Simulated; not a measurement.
Reaction (ligand exchange at the Si–C bond): `C[Si](C)(C)N` + NH₃ → `C[Si](C)(N)N` + CH₄

Program: an electronic-structure code. Geometries: PBE0-D4/def2-TZVP. ΔE: electronic, gas phase. CBS: MP2 limit from def2 TZ/QZ plus the TZ coupled-cluster correction, frozen cores. This one scheme is used for every species. Functionals use def2-TZVPP. B3LYP here is the variant with VWN-RPA as its local correlation; programs differ in this. HSE06 is defined as in plane-wave codes. One conformer a species, not always the lowest.

| level | ΔE (kJ/mol) | difference from CCSD(T)/CBS |
| --- | --- | --- |
| LDA (SPW92) | -66.8 | 0.7 |
| PBE-D4 | -62.0 | 5.5 |
| BLYP-D4 | -68.5 | -1.0 |
| B97M-V | -69.9 | -2.4 |
| PBE0-D4 | -64.2 | 3.3 |
| B3LYP-D4 | -70.1 | -2.6 |
| r2SCANh-D4 | -69.0 | -1.5 |
| r2SCAN0-D4 | -69.5 | -2.0 |
| HSE06-D4 | -64.2 | 3.3 |
| BHLYP-D4 | -73.5 | -6.0 |
| CAM-B3LYP-D4 | -72.5 | -5.0 |
| ωB97X-V | -67.5 | 0.0 |
| ωB97M-V | -67.8 | -0.3 |
| B2PLYP | -71.0 | -3.5 |
| PBE-QIDH | -67.6 | -0.1 |
| PBE | -62.6 | 4.9 |
| revPBE | -61.0 | 6.5 |
| BLYP | -69.2 | -1.7 |
| r2SCAN | -69.0 | -1.5 |
| PBE0 | -64.9 | 2.6 |
| B3LYP | -71.0 | -3.5 |
| r2SCANh | -69.3 | -1.8 |
| r2SCAN0 | -69.8 | -2.3 |
| HSE06 | -64.8 | 2.7 |
| BHLYP | -74.6 | -7.1 |
| CAM-B3LYP | -73.3 | -5.8 |
| RPA@PBE/def2-TZVPP | -64.8 | 2.7 |
| MP2/def2-SVP | -67.2 | 0.3 |
| CCSD/def2-SVP | -66.4 | 1.1 |
| CCSD(T)/def2-SVP | -65.2 | 2.3 |
| HF/def2-TZVPP | -77.6 | -10.1 |
| MP2/def2-TZVPP | -68.6 | -1.1 |
| SCS-MP2/def2-TZVPP | -69.9 | -2.4 |
| CCSD/def2-TZVPP | -68.2 | -0.7 |
| CCSD(T)/def2-TZVPP | -67.1 | 0.4 |
| HF/def2-QZVPP | -78.0 | -10.5 |
| MP2/def2-QZVPP | -69.0 | -1.5 |
| SCS-MP2/def2-QZVPP | -70.4 | -2.9 |
| MP2/CBS(def2) | -69.1 | -1.6 |
| CCSD/CBS(def2) | -68.7 | -1.2 |
| CCSD(T)/CBS | -67.5 | 0 |

Largest T1 diagnostic among the species: 0.009.

In def2-TZVPP, CCSD(T) changes the Hartree–Fock value by +10.5 kJ/mol (the triples alone add +1.2 kJ/mol) and MP2 changes it by +8.9 kJ/mol. From BLYP to BHLYP (50 % exact exchange), in def2-TZVPP and without D4, ΔE moves by −5.4 kJ/mol. Leaving LDA and LC-ωPBE aside and taking each functional with its dispersion term where it has one, the values, not all of them listed here, spread over 11.7 kJ/mol, from BHLYP-D4 to revPBE-D4. LDA lies −4.1 kJ/mol from PBE without D4.

CCSD(T)/CBS has its own doubt, a few kJ/mol and more with outer-core shells, so smaller differences from it don't rank the levels.

Wall-clock times of runs on species here (4 to 16 atoms): BLYP-D4/def2-TZVPP single point (4 runs), 0.25 to 1.6 s each on 2 to 8 threads; CAM-B3LYP-D4/def2-TZVPP single point (4 runs), 0.35 to 2.8 s each on 2 to 8 threads; LC-wPBE/def2-TZVPP single point (3 runs), 0.75 to 2 s each on 2 to 8 threads; B97M-V/def2-TZVPP single point (4 runs), 1 to 6 s each on 2 to 8 threads; CCSD(T)/def2-QZVPP single point (2 runs), 4.8 to 10 s each on 2 threads; CCSD(T)/def2-TZVPP single point (4 runs), 0.55 s to 3.9 min each on 2 to 8 threads. They ran on various AMD EPYC, Arm Neoverse and Intel Xeon processors (where recorded). Some hosts were shared with other jobs. The program was a development build.
